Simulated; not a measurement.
Reactions of CH₆GeS, SMILES `[CH3][GeH2][SH]`.

Gas-phase electronic energies from the program, PBE0-D4/def2-TZVP geometries. CBS: MP2 limit from def2 TZ/QZ plus the TZ coupled-cluster correction, frozen cores. This one scheme is used for every species, atoms too. Functionals use def2-TZVPP. Open shells (•) are unrestricted, without spin–orbit coupling. Elements past krypton have def2 core potentials. Bonds to Ge, Sn are less sure, by a few kJ/mol each and by 10 to 20 or more in all where they break to atoms, as the def2 sets lack core-valence functions. Scalar relativity is left out up to krypton. Each species was taken in one conformer, which may not be the lowest.

```
                                                          reaction  PBE0-D4 (kJ/mol)  B2PLYP (kJ/mol)  PBE-D4 (kJ/mol)  CCSD(T)/CBS(def2) (kJ/mol)
    `[CH3][GeH2][SH]` + `C[SiH2]O` → `C[SiH2][O][GeH2][CH3]` + H₂S                11                2               12                           2
              `[CH3][GeH2][SH]` → `[CH2]` (triplet) + `[SH][GeH3]`               467              461              475                         473
                 `[CH3][GeH2][SH]` + HCl → `[CH3][GeH2][Cl]` + H₂S               -30              -34              -28                         -30
           `[CH3][GeH2][SH]` + silanol → `O[SiH2][GeH2][SH]` + CH₄               -33              -23              -37                         -24
                        `[CH3][GeH2][SH]` → `[CH3][GeH][SH]`• + H•               348              357              340                         372
            `[CH3][GeH2][SH]` + `C#CO` → `C#C[O][GeH2][CH3]` + H₂S                 3               -7                2                          -4
                 `[CH3][GeH2][SH]` + PH₃ → `[PH2][GeH2][SH]` + CH₄               -48              -42              -51                         -41
                             `[CH3][GeH2][SH]` → CH₄ + `[SH][GeH]`                87               70               69                          84
`[CH3][GeH2][SH]` + `[OH][Sn][Cl]` → `C[O][Sn][Cl]` + `[SH][GeH3]`                77               76               74                          83
                   `[CH3][GeH2][SH]` + H• → `[CH3][GeH][SH]`• + H₂               -89              -97              -98                         -89
```

Largest T1 diagnostic: 0.017, for `C[O][Sn][Cl]`.

Wall-clock times of runs on species here (2 to 15 atoms): PBE-D4/def2-TZVPP single point (20 runs), 0.1 to 8 s each on 2 to 4 threads, plus one NVIDIA H100 GPU for one of the runs; PBE0-D4/def2-TZVPP single point (20 runs), 0.05 to 6 s each on 2 to 4 threads, plus one NVIDIA H100 GPU for one of the runs; PBE0-D4/def2-TZVP relaxation (20 runs), 0.15 to 85 s each on 2 to 4 threads, plus one NVIDIA H100 GPU for one of the runs; PBE0-D4/def2-TZVP vibrational analysis (17 runs), 0.15 s to 2.4 min each on 2 to 4 threads. They ran on various AMD EPYC, Arm Neoverse and Intel Xeon processors (where recorded). Some hosts and some GPUs were shared, and the program was a development build.
